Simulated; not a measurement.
The numbers below are computed, except where a source is named.
Species: Bk II. Configuration: [Rn] 5f7 6d1 7s2 (not the ground configuration). Code: a radial shooting solver on a logarithmic mesh with Libxc functionals. Model: Dirac Kohn-Sham, PBE, spin-unpolarised, spherical densities, point nucleus; open shells are shared between the two j in proportion to 2j + 1.

Normalised radial functions P(r) = r R(r) (large component), r in bohr:

r	6d3/2	6d5/2
0.001131	0.0000	0.0000
0.001814	0.0001	0.0000
0.002931	0.0003	0.0001
0.0047	0.0009	0.0004
0.007534	0.0027	0.0016
0.01208	0.0079	0.0054
0.01937	0.0223	0.0170
0.03105	0.0564	0.0464
0.04977	0.1144	0.1010
0.0798	0.1513	0.1442
0.1279	0.0454	0.0593
0.2051	-0.1795	-0.1585
0.3288	-0.1012	-0.1179
0.5271	0.2842	0.2533
0.8451	0.1236	0.1553
1.355	-0.4951	-0.4331
2.172	-0.6924	-0.6785
3.482	-0.4169	-0.4467
5.583	-0.1129	-0.1352
8.951	-0.0095	-0.0133

6d3/2: eigenvalue -10.418 eV, 3 radial nodes at r = 0.141, 0.373, 0.933 bohr, <r> = 2.48 bohr, 90 % of the charge inside 3.79 bohr. 6d5/2: eigenvalue -9.505 eV, 3 radial nodes at r = 0.147, 0.385, 0.967 bohr, <r> = 2.62 bohr, 90 % of the charge inside 4.01 bohr.

Timing: the calculation behind this took 0.27 s of wall time on one thread (processor not recorded).
